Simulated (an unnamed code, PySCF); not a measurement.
C2H3F2, SMILES [CH2]C(F)F, multiplicity 2. Atoms are numbered in the order given.

```xyz
7

C      1.3628    -0.2435     0.2586
C     -0.1083    -0.0825     0.3240
F     -0.7097    -0.6845    -0.7539
F     -0.4415     1.2366     0.2783
H      1.9380     0.4456    -0.3640
H      1.8376    -1.1355     0.6709
H     -0.5542    -0.5226     1.2344
```
Charge 0, spin multiplicity 2.

Geometry optimised at B3LYP-D3(BJ)/def2-SVP. The isomer is the one that the SMILES or the coordinates give; other isomers of the formula were not compared.

Two levels are set side by side: PBE-D3(BJ)/def2-SVP (unnamed code) and B3LYP-D3(BJ)/def2-SVP (unnamed code). Each level has its own optimised geometry; the coordinates shown are those of the second. Frequencies come from the Hessian of PySCF at each geometry. Differences are taken from unrounded values.

```csv
quantity,B3LYP-D3(BJ)
mean bond length (Å),1.251
bond C1–C2 (Å),1.481
bond C2–F3 (Å),1.373
bond C2–F4 (Å),1.361
bond C1–H5 (Å),1.092
bond C1–H6 (Å),1.091
bond C2–H7 (Å),1.105
highest harmonic wavenumber (cm⁻¹),3285
mean harmonic wavenumber (cm⁻¹),1337
zero-point energy (kcal/mol),28.66
```

Task: What does PBE-D3(BJ) give, and how far is it from B3LYP-D3(BJ)? (The exact figures need the calculation; the answer reports its results.)

Result: 
| quantity | PBE-D3(BJ) | PBE-D3(BJ) minus B3LYP-D3(BJ) |
|---|---|---|
| mean bond length (Å) | 1.259 | 0.008 |
| bond C1–C2 (Å) | 1.482 | 0.001 |
| bond C2–F3 (Å) | 1.384 | 0.010 |
| bond C2–F4 (Å) | 1.371 | 0.010 |
| bond C1–H5 (Å) | 1.100 | 0.008 |
| bond C1–H6 (Å) | 1.099 | 0.008 |
| bond C2–H7 (Å) | 1.115 | 0.010 |
| highest harmonic wavenumber (cm⁻¹) | 3225 | -60 |
| mean harmonic wavenumber (cm⁻¹) | 1298 | -39 |
| zero-point energy (kcal/mol) | 27.83 | -0.83 |

Exact exchange shortens and stiffens bonds; PBE has none. Differences between two approximate levels are no errors against the true value.
